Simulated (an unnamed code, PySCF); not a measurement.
Reaction R1 + R2 → P1, each structure at its B3LYP-D3(BJ)/def2-TZVP stationary point, reached from a drawn start (curvature not checked).
P1, C6H10 (SMILES C1=CCCCC1) (charge 0, multiplicity 1):
```xyz
16

C     -0.80508    -0.32136    -1.00695
C     -0.06864    -1.32175    -0.11675
C      1.25304    -0.73454     0.38371
C      1.09763     0.68504     0.85355
C      0.02784     1.43150     0.59385
C     -1.13508     0.95639    -0.23199
H     -0.16887    -0.06856    -1.86134
H     -1.71779    -0.76360    -1.41223
H     -0.70072    -1.56679     0.74295
H      0.11213    -2.25599    -0.65283
H      1.65515    -1.34734     1.19612
H      2.00653    -0.77285    -0.41314
H      1.91083     1.10437     1.43703
H     -0.02541     2.44129     0.98763
H     -1.44207     1.74812    -0.92202
H     -1.99949     0.78607     0.42221
```
R1: C4H6 (SMILES C=CC=C), charge 0, multiplicity 1.
R2: C2H4 (SMILES C=C), charge 0, multiplicity 1.

P less R. No zero-point or thermal terms. One arrangement of each flexible species, with no search for the lowest.

Correlated levels freeze the cores.

Codes used: the unnamed code with Gaussian orbitals; PySCF for the D3/D4 terms. Each number belongs to the level named beside it.

```tsv
level	reaction energy (kcal/mol)
BLYP/def2-TZVPP	-26.81
BLYP-D3(BJ)/def2-TZVPP	-33.49
PBE0-D4/def2-TZVPP	-52.18
BHLYP/def2-TZVPP	-41.15
CAM-B3LYP-D4/def2-TZVPP	-45.38
MP2/cc-pVQZ	-49.74
CCSD/cc-pVTZ	-45.09
CCSD(T)/cc-pVDZ	(withheld)
CCSD(T)/cc-pVTZ	(withheld)
```

Question: Complete the blanks.

Answer: 
- CCSD(T)/cc-pVDZ, reaction energy (kcal/mol): -46.54
- CCSD(T)/cc-pVTZ, reaction energy (kcal/mol): -44.78
